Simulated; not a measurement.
Correlation energies from several functionals, in hartree. Species: Ra84+ [He] 2s2; Tl2+ [Xe] 4f14 5d10 6s1; Sb3+ [Kr] 4d10 5s2; Au [Xe] 4f14 5d10 6s1. Calculated with a radial shooting solver on a logarithmic mesh with Libxc functionals: non-relativistic Kohn-Sham, PBE, spin-polarised, spherical densities, point nucleus. Every spin shell is full or empty, so the densities are truly spherical. Functionals are evaluated on that one density, not self-consistently.

functional	Ra84+	Tl2+	Sb3+	Au
PW92	-0.59030	-8.3462	-4.7277	-8.2048
VWN5	-0.59162	-8.3804	-4.7484	-8.2384
PZ	-0.59324	-8.3526	-4.7265	-8.2108
PBEsol	-0.14426	-5.4976	-2.9672	-5.4097
LYP	-0.14463	-4.3363	-2.4954	-4.2840
P86	-0.47960	-5.5163	-2.9733	-5.4294
AM05	-0.51803	-7.8701	-4.4068	-7.7298
OP (B88)	-0.17573	-4.2585	-2.4266	-4.1983
TPSS	-0.11565	-4.9123	-2.6253	-4.8301
revTPSS	-0.11846	-4.9513	-2.6548	-4.8715
SCAN	-0.12429	-4.9392	-2.6183	-4.8744
r2SCAN	-0.12478	-4.9532	-2.6337	-4.8883
Tao-Mo	-0.092007	-4.8075	-2.5366	-4.7245

Timing: 4 timed runs behind this needed 0.1 to 0.44 s of wall time each, on one thread (processor not recorded).
